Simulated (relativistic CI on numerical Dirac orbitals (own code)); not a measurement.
## Electric-dipole transitions in Db⁸⁰⁺

Computed by Dirac-Coulomb-Breit CI, KLI orbitals optimised for each configuration, model QED, unscaled Slater integrals (own radial code, finite nucleus).

Configuration list (outside the closed core [Ne]): 3s²3p⁶3d⁷, 3s²3p⁵3d⁸, 3s²3p⁴3d⁹, 3s3p⁶3d⁸, 3p⁶3d⁹, 3s3p⁵3d⁹, 3s²3p⁶3d⁶4s, 3s²3p⁶3d⁶4p, 3s²3p⁴3d⁸4s, 3s²3p⁶3d⁶4d, 3s²3p⁵3d⁷4s, 3s²3p⁶3d⁶4f, 3s²3p⁴3d⁸4p, 3s²3p⁶3d⁵4s², 3s²3p⁴3d⁸4d, 3s²3p⁵3d⁷4p, 3s3p⁵3d⁸4s, 3s²3p⁶3d⁵4s4p, 3s²3p⁵3d⁷4d, 3s²3p⁶3d⁵4s4d, 3s²3p⁶3d⁶5s, 3s3p⁵3d⁸4p, 3s²3p⁶3d⁵4p², 3s²3p⁵3d⁶4s², 3s3p⁶3d⁷4s, 3s²3p⁶3d⁶5p, 3s3p⁵3d⁸4d, 3s²3p⁶3d⁶5d, 3s²3p⁶3d⁶5f, 3p⁶3d⁸4s, 3s²3p⁶3d⁶5g, 3s3p⁶3d⁷4p, 3s²3p⁴3d⁷4s², 3p⁶3d⁸4p, 3s3p⁶3d⁶4s², 3s²3p⁵3d⁷5s. Levels of other configurations are missing.

```
λ vac (Å)                   Lower                      Upper   A (s⁻¹)  E lower (eV)  E upper (eV)
   2.6579     3s²3p⁶3d⁷ ⁴F9/2 [1]   3s²3p⁵3d⁷4s ²G°9/2 [219]  7.10e+13          0.00       4664.74
   2.6598    3s²3p⁶3d⁷ ²H11/2 [7]  3s²3p⁵3d⁷4s ²I°13/2 [349]  1.32e+14        376.77       5038.15
   2.6620     3s²3p⁶3d⁷ ²D5/2 [3]   3s²3p⁵3d⁷4s ²F°7/2 [241]  1.30e+14         35.25       4692.78
   2.6621     3s²3p⁶3d⁷ ⁴F9/2 [1]   3s²3p⁵3d⁷4s ⁴D°7/2 [212]  1.26e+14          0.00       4657.39
   2.6637     3s²3p⁶3d⁷ ⁴F9/2 [5]  3s²3p⁶3d⁶4p ²H°11/2 [323]  8.05e+13        364.69       5019.29
   2.6639     3s²3p⁶3d⁷ ⁴F7/2 [4]   3s²3p⁶3d⁶4p ²G°9/2 [312]  9.11e+13        356.76       5011.01
   2.6664     3s²3p⁶3d⁷ ⁴F9/2 [1]  3s²3p⁵3d⁷4s ⁴G°11/2 [207]  1.59e+14          0.00       4649.91
   2.6678     3s²3p⁶3d⁷ ⁴F9/2 [1]   3s²3p⁶3d⁶4p ⁴F°9/2 [205]  8.90e+13          0.00       4647.42
   2.6721    3s²3p⁶3d⁷ ²H11/2 [7]  3s²3p⁵3d⁷4s ⁴G°11/2 [321]  8.04e+13        376.77       5016.66
   2.8794     3s²3p⁶3d⁷ ⁴F9/2 [1]  3s²3p⁶3d⁶4p ²H°11/2 [157]  6.07e+13          0.00       4305.86
   2.8804     3s²3p⁶3d⁷ ⁴F9/2 [1]   3s²3p⁶3d⁶4p ⁴F°9/2 [156]  5.28e+13          0.00       4304.40
   2.8850    3s²3p⁶3d⁷ ²H11/2 [7]  3s²3p⁶3d⁶4p ²H°11/2 [229]  6.68e+13        376.77       4674.33
   4.8777    3s²3p⁶3d⁷ ²H9/2 [15]      3s²3p⁵3d⁸ ²F°7/2 [71]  7.57e+13        735.03       3276.90
   4.9110     3s²3p⁶3d⁷ ⁴F9/2 [5]      3s²3p⁵3d⁸ ²G°9/2 [61]  3.39e+13        364.69       2889.32
   4.9215  3s²3p⁵3d⁸ ²H°11/2 [34]       3s²3p⁴3d⁹ ²G9/2 [95]  1.13e+14       1305.53       3824.75
   4.9216     3s²3p⁶3d⁷ ⁴F7/2 [4]      3s²3p⁵3d⁸ ⁴D°7/2 [60]  3.18e+13        356.76       2875.94
   4.9346    3s²3p⁶3d⁷ ²H11/2 [7]      3s²3p⁵3d⁸ ²G°9/2 [61]  7.75e+13        376.77       2889.32
   4.9371     3s²3p⁶3d⁷ ⁴F9/2 [5]      3s²3p⁵3d⁸ ⁴D°7/2 [60]  3.16e+13        364.69       2875.94
   4.9387    3s²3p⁶3d⁷ ²F7/2 [10]      3s²3p⁵3d⁸ ²F°5/2 [63]  6.27e+13        391.51       2901.97
   4.9627     3s²3p⁶3d⁷ ⁴P5/2 [8]      3s²3p⁵3d⁸ ⁴D°7/2 [60]  3.84e+13        377.63       2875.94
   4.9723    3s²3p⁶3d⁷ ²H9/2 [15]      3s²3p⁵3d⁸ ²H°9/2 [69]  4.56e+13        735.03       3228.54
   5.2292  3s²3p⁵3d⁸ ⁴G°11/2 [19]        3s3p⁶3d⁸ ⁴F9/2 [72]  8.27e+13        908.33       3279.32
   5.2418   3s²3p⁵3d⁸ ⁴G°9/2 [29]        3s3p⁶3d⁸ ⁴F7/2 [81]  7.00e+13       1276.19       3641.48
   12.652     3s²3p⁶3d⁷ ⁴F9/2 [1]      3s²3p⁵3d⁸ ²F°7/2 [24]  9.73e+12          0.00        979.93
   12.743     3s²3p⁶3d⁷ ⁴F7/2 [4]      3s²3p⁵3d⁸ ²D°5/2 [37]  4.79e+12        356.76       1329.70
   12.797     3s²3p⁶3d⁷ ⁴F9/2 [5]      3s²3p⁵3d⁸ ²G°7/2 [38]  7.81e+12        364.69       1333.55
   12.854     3s²3p⁶3d⁷ ²D5/2 [3]      3s²3p⁵3d⁸ ²P°3/2 [27]  7.21e+12         35.25        999.84
   12.893    3s²3p⁶3d⁷ ²H11/2 [7]      3s²3p⁵3d⁸ ²G°9/2 [40]  7.84e+12        376.77       1338.43
   13.061     3s²3p⁶3d⁷ ²D5/2 [3]      3s²3p⁵3d⁸ ²D°5/2 [26]  4.94e+12         35.25        984.55
   13.226     3s²3p⁶3d⁷ ⁴F9/2 [1]      3s²3p⁵3d⁸ ⁴F°9/2 [22]  4.88e+12          0.00        937.40
```

Terms are leading LS components. Brackets give the number of a level in order of energy, since labels repeat. The list gives strong lines, with weight on those to low levels, without lines whose two gauges differ by over a factor of 2.5, among the lowest 400 of 9853 levels, so that lines to higher ones, which can be the strongest, are missing. Levels whose partners in the same complex of configurations lie outside the list can be far off, and so can their lines. Rates are taken at the computed energies, electric ones in the length gauge.

At this charge energies of transitions that change n are usually good to better than 1 %, and those within a shell (Δn = 0) to a few per cent.

LS names give the leading component of a level, which can be under half, so a name can repeat, a term be missing and a line seem to break the LS rules.

The calculation behind this took 12 s (wall time) on one thread (processor not recorded).
